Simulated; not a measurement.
Trial structure: Ge2O4, start arrangement: linear chain, atoms in the order O-Ge-O-O-O-Ge.

```xyz
6

O      0.0000     0.0000    -4.1201
Ge     0.0000     0.0000    -2.4721
O      0.0000     0.0000    -0.8240
O      0.0000     0.0000     0.8240
O      0.0000     0.0000     2.4721
Ge     0.0000     0.0000     4.1201
```
Charge 0, spin multiplicity 1.

Task: Where does a relaxation with B3LYP (VWN5)-D3(BJ)/def2-TZVP, restricted take it?

Result: After 17 energy evaluations the energy has fallen by 40.3 kcal/mol and it ends as two separated, different GeO2 isomers, linear O–Ge–O and linear O–O–Ge (closest contact O3···O4 6.9 Å). Against the start: Newly counted as bonds: O4–O5 (1.65 → 1.31 Å). The end point (C∞v): no bound minimum reached, the pieces drift apart (imaginary modes left, in cm⁻¹: 12i, 12i; the symmetry of the start may hold them in an orientation that does not bind).

Final geometry:
```xyz
6

O      0.0000     0.0000    -6.6212
Ge     0.0000     0.0000    -4.9965
O      0.0000     0.0000    -3.3725
O      0.0000     0.0000     3.5611
O      0.0000     0.0000     4.8712
Ge     0.0000     0.0000     6.5579
```

Another start of this set ends 71.0 kcal/mol lower at this level (three-dimensional, 6 bonds (2 Ge with 2 neighbours, 4 O with 2 neighbours); Cs). The multiplicity was held at 1; other spin states were not compared, and one may lie lower. Distances between the pieces and their soft modes are only loosely converged. Bonds are judged by distance (1.2 times the sum of covalent radii, 1.32 for bridging hydrogen, 1.5 where pieces are held stiffly; atoms across a flat four-ring of two O, N, S or halogen bridges, and doubly bridged s-block atoms, are not joined).
